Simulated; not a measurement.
Question: The mendelevium ion Md93+, configuration [He] 2s2 2p4 (the NIST ground configuration). All-electron calculation, scalar-relativistic Kohn-Sham, PBEsol, spin-polarised, spherical densities, finite nucleus; open shells are filled with parallel spins first (spin-orbit coupling, left out, can overturn this in heavy ions); Fermi nuclear charge, rms radius 5.89 fm (estimated from 0.836 A^(1/3) + 0.57 fm). Program: a radial shooting solver on a logarithmic mesh with Libxc functionals. Some entries of the table are withheld. Estimate them.

orbital  occ.  eigenvalue (eV)  r(max) (bohr)
1s up       1        -157748.0       0.006773
1s down     1        -157699.8       0.006772
2s up       1        -38993.90        0.04108
2s down     1        -38912.24        0.04110
2p up       3              (1)        0.03594
2p down     1              (2)        0.03597
3s up       0        -16123.74         0.1116
3s down     0        -16099.50         0.1117
3p up       0              (3)            (4)
3p down     0              (5)            (6)

Answer: 
(1) 2p up eigenvalue (eV): -33377.04
(2) 2p down eigenvalue (eV): -33286.51
(3) 3p up eigenvalue (eV): -14493.32
(4) 3p up r(max) (bohr): 0.1142
(5) 3p down eigenvalue (eV): -14468.02
(6) 3p down r(max) (bohr): 0.1143

The run behind this took 0.08 s of wall time on one thread (processor not recorded).
